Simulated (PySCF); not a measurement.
Species: C3H5N3Si.
Cartesian coordinates in Å at the PBE0-D3(BJ)/def2-SVP level; atoms count from 1:
```
atom  x, y, z in Å
Si1    1.6265    0.6293   -0.0766
C2    -0.2676    0.8115   -0.0236
C3    -0.9204    2.0556    0.0157
N4    -2.2421    2.1599    0.0543
N5    -2.9626    1.0583    0.0549
C6    -2.3287   -0.1095    0.0158
N7    -1.0103   -0.2965   -0.0235
H8     1.9673   -0.8172   -0.1115
H9     2.2082    1.2856    1.1324
H10    2.1446    1.3285   -1.2906
H11   -0.3680    3.0013    0.0168
H12   -2.9682   -0.9991    0.0170
```

The closed-shell ground state was solved at several levels (PySCF, density fitting, gas phase, non-relativistic).

```
             level  basis functions  total energy (Eh)  HOMO (eV)  LUMO (eV)  gap (eV)  dipole (D)
     PBE0/pcSseg-0               77          -569.5222      -6.76      -2.52      4.24        3.25
     PBE0/def2-SVP              127          -570.2641      -6.80      -2.25      4.55        2.62
PBE0/6-311+G(2d,p)              227          -570.6512      -7.01      -2.37      4.64        2.67
    PBE0/def2-TZVP              253          -570.6751      -6.94      -2.33      4.61        2.59
      PBE0/cc-pVDZ              127          -570.5837      -6.71      -2.09      4.62        2.48
       PBE0/6-31G*              112          -570.5426      -6.72      -2.08      4.64        2.56
```

Estimate the row for PBE0/aug-cc-pVDZ, a basis of 210 functions; the other rows only guide the guess.

Total energy -570.6023 Eh, HOMO -6.96 eV, LUMO -2.34 eV, gap 4.62 eV, dipole 2.66 D.

How much does the basis alone move the frontier levels among the 7 PBE0 rows (the withheld one included)?

The HOMO by 0.30 eV and the LUMO by 0.44 eV. By rising basis size (HOMO, LUMO in eV): pcSseg-0 -6.76, -2.52; 6-31G* -6.72, -2.08; def2-SVP -6.80, -2.25; cc-pVDZ -6.71, -2.09; aug-cc-pVDZ -6.96, -2.34; 6-311+G(2d,p) -7.01, -2.37; def2-TZVP -6.94, -2.33.

How far do the dipole and the HOMO energy spread over the levels?

The dipole runs from 2.48 to 3.25 D (mean 2.69 D) and the HOMO from -7.01 to -6.71 eV.

Wall times with 12 atoms in the input: PBE0/pcSseg-0 NMR shielding, 6.9 s; PBE0/6-31G* NMR shielding, 11 s; PBE0/def2-SVP NMR shielding, 12 s; PBE0/cc-pVDZ NMR shielding, 13 s; PBE0/aug-cc-pVDZ NMR shielding, 28 s; PBE0/6-311+G(2d,p) NMR shielding, 29 s; PBE0/def2-TZVP NMR shielding, 35 s. They ran on one thread of Arm Neoverse V2. The times give a sense of scale, and aren't a controlled comparison. The hosts were shared, so the times are rough.
